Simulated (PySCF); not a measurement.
dithiopyranylidene (C10H8S2), SMILES C1=CC(=C2C=CSC=C2)C=CS1.

Geometry: B3LYP-D3(BJ)/def2-SVP.

Two levels are set side by side: TDA-PBE/def2-SVP (PySCF) and TDA-ωB97X/def2-SVP (PySCF). Vertical, same geometry. The lowest singlet is HOMO→LUMO+1 98 % with PBE and HOMO→LUMO+1 97 % with the other functional; states are paired by order. Differences are taken from unrounded values.

| quantity | TDA-ωB97X | TDA-PBE | TDA-PBE minus TDA-ωB97X |
|---|---|---|---|
| lowest singlet excitation (eV) | 3.38 | 2.33 | -1.05 |
| lowest triplet excitation (TDA) (eV) | 1.57 | 1.60 | 0.04 |
| first bright state (f over 0.05) (eV) | 3.92 | 3.83 | -0.09 |
| its oscillator strength | 1.61 | 1.43 | -0.18 |

Functionals without exact exchange tend to place singlet excitations lower, as here. Differences between two approximate levels are no errors against the true value.

Rough cost on one machine, each run with all the roots and properties that it gave: TDA-ωB97X against TDA-PBE about 3 times.
